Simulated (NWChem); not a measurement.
```json
[
 {"": "A", "SMILES": "[Zr]([F])([F])([F])[Cl]", "formula": "ZrClF3", "geometry optimised at": "PBE0/def2-SVP"},
 {"": "B", "SMILES": "[Ti]([F])([F])([F])[Cl]", "formula": "TiClF3", "geometry optimised at": "PBE0/def2-SVP"},
 {"": "C", "SMILES": "FC(F)(F)Cl", "formula": "CClF3", "geometry optimised at": "PBE0/def2-SVP"},
 {"": "D", "SMILES": "[F][Ge]([F])([F])[Cl]", "formula": "GeClF3", "geometry optimised at": "PBE0/def2-SVP"}
]
```

**Question.** Rank by lowest singlet excitation energy, lowest first, as NWChem gives it at CAM-B3LYP/def2-SVPD, TDA; def2 core potentials past Kr.

**Answer.** B (5.18 eV), A (6.76 eV), D (7.08 eV), C (7.99 eV)
